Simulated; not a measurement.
A set of 12 reactions (redistribution), with CCSD(T)/CBS values in kJ/mol:

```
                                                                                           reaction     ΔE
               `CN[SiH](C)N` + `N[SiH](F)[SiH2][SiH3]` → `C[Si@H](N)[Si@@H](N)F` + `CN[SiH2][SiH3]`   41.3
`[CH3][AlH][SiH2][AlH2]` + `[CH3][Al]([NH2])[Br]` → `[CH3][AlH][SiH2]Br` + `[CH3][Al]([NH2])[AlH2]`   96.0
                                `C#C[SiH](F)Cl` + `CC([SiH3])=S` → `CC(=S)[SiH](F)Cl` + `C#C[SiH3]`   -8.5
               `O[SiH](F)I` + `[SH][Ti]([Cl])([Cl])[Cl]` → `O[SiH](F)S` + `[Cl][Ti]([Cl])([Cl])[I]`  -27.6
                                `C#C[SiH](F)Cl` + `C[Si](C)(S)S` → `C#C[SiH](C)Cl` + `C[Si](F)(S)S`   -7.6
            `CC[SiH]([SiH3])Cl` + `O[SiH2][SiH](Cl)Cl` → `O[SiH2][SiH]([SiH3])Cl` + `CC[SiH](Cl)Cl`  -12.6
    `[NH2][Sn]([F])([F])[F]` + `N[SiH2][SiH2][SeH]` → `[NH2][Sn]([F])([F])[SeH]` + `N[SiH2][SiH2]F`  -90.5
                                  `[CH3][Ge][NH2]` + `[SH][Mg][Cl]` → `[NH2][GeH]` + `C[S][Mg][Cl]`   68.0
                                `BO[SiH2]C#C` + `B[SiH2]C[SiH3]` → `C#C[SiH2]C[SiH3]` + `BO[SiH2]B`    0.6
                           `B[S][GaH][Cl]` + `C[SiH2][SiH2]S` → `[SH][GaH][Cl]` + `BS[SiH2][SiH2]C`   -8.1
                       `C[Se][Ti]([F])([F])[Se]C` + `OBCl` → `C[Se]BCl` + `C[Se][Ti]([OH])([F])[F]`   44.3
                        `[SiH3][SiH2][BH][GeH3]` + `CSB(C)O` → `CS[BH][GeH3]` + `CB(O)[SiH2][SiH3]`  -29.3
```

Isolated molecules relaxed with PBE0-D4/def2-TZVP; ΔE leaves out vibrations. CCSD(T)/CBS adds triple-zeta CCSD(T) − MP2 to the extrapolated MP2 energy (def2 sets, frozen cores). This one scheme is used for every species. DFT in def2-TZVPP. B3LYP here is the variant with VWN-RPA as its local correlation; programs differ in this. def2 core potentials past Kr. For Br, Ga, Ge, I, Mg, Se, Sn, Ti outer-core shells are correlated without core-valence functions, which leaves a few kJ/mol of doubt a bond. Scalar relativity is left out up to krypton. Each species was taken in one conformer, which may not be the lowest. Close contacts that the SMILES don't draw, and that count in the energies: Br···Al 2.67 Å in `[CH3][AlH][SiH2]Br`.

Give the mean, mean absolute and largest difference (level minus CCSD(T)/CBS, kJ/mol) for: PBE-D4, r2SCAN-D4, PBE0-D4, B3LYP-D4, ωB97X-V, ωB97M-V, PBE0, B3LYP, SCS-MP2/def2-TZVPP, CCSD/def2-TZVPP, CCSD(T)/def2-TZVPP, SCS-MP2/def2-QZVPP, MP2/CBS(def2), CCSD/CBS(def2). (Estimate.)

The program gave:
| level | mean | mean absolute | largest |
| --- | --- | --- | --- |
| PBE-D4 | -2.0 | 4.0 | 8.4 |
| r2SCAN-D4 | -0.2 | 1.9 | 5.1 |
| PBE0-D4 | -1.1 | 2.3 | -5.3 |
| B3LYP-D4 | -1.4 | 2.3 | -6.3 |
| ωB97X-V | -1.6 | 3.0 | -12.7 |
| ωB97M-V | -1.1 | 2.1 | -6.5 |
| PBE0 | -1.7 | 2.7 | -8.0 |
| B3LYP | -2.3 | 4.0 | -8.6 |
| SCS-MP2/def2-TZVPP | -0.6 | 1.8 | -6.5 |
| CCSD/def2-TZVPP | -0.3 | 1.7 | -8.8 |
| CCSD(T)/def2-TZVPP | -0.2 | 0.7 | -2.8 |
| SCS-MP2/def2-QZVPP | -0.4 | 1.7 | -5.1 |
| MP2/CBS(def2) | 0.3 | 2.4 | 9.2 |
| CCSD/CBS(def2) | -0.1 | 1.9 | -8.1 |

The largest T1 diagnostic in the set is 0.026, for `[SH][Ti]([Cl])([Cl])[Cl]` (customary mark 0.02).

CCSD(T)/CBS is a level of theory with its own doubt, and the functionals carry their triple-zeta basis error, so these figures describe this set and don't rank the functionals.

Wall-clock times of runs on species here (4 to 15 atoms): PBE-D4/def2-TZVPP single point (47 runs), 0.7 to 12 s each on 2 to 4 threads, plus one NVIDIA H100 GPU for 4 of the runs; r2SCAN-D4/def2-TZVPP single point (47 runs), 1.4 to 16 s each on 2 to 4 threads, plus one NVIDIA H100 GPU for 4 of the runs; B97M-V/def2-TZVPP single point (31 runs), 2 to 25 s each on 2 to 4 threads, plus one NVIDIA H100 GPU for one of the runs; MP2/def2-QZVPP single point (43 runs), 2.6 to 83 s each on 2 to 4 threads, plus one NVIDIA H100 GPU for 5 of the runs; CCSD(T)/def2-QZVPP single point (4 runs), 6.5 s to 4.8 min each on 2 threads, plus one NVIDIA H100 GPU for 2 of the runs; CCSD(T)/def2-TZVPP single point (47 runs), 4.1 s to 14 min each on 2 to 4 threads, plus one NVIDIA H100 GPU for 7 of the runs. They ran on various AMD EPYC, Arm Neoverse and Intel Xeon processors (where recorded). Some hosts and some GPUs were shared with other jobs. The program was a development build.
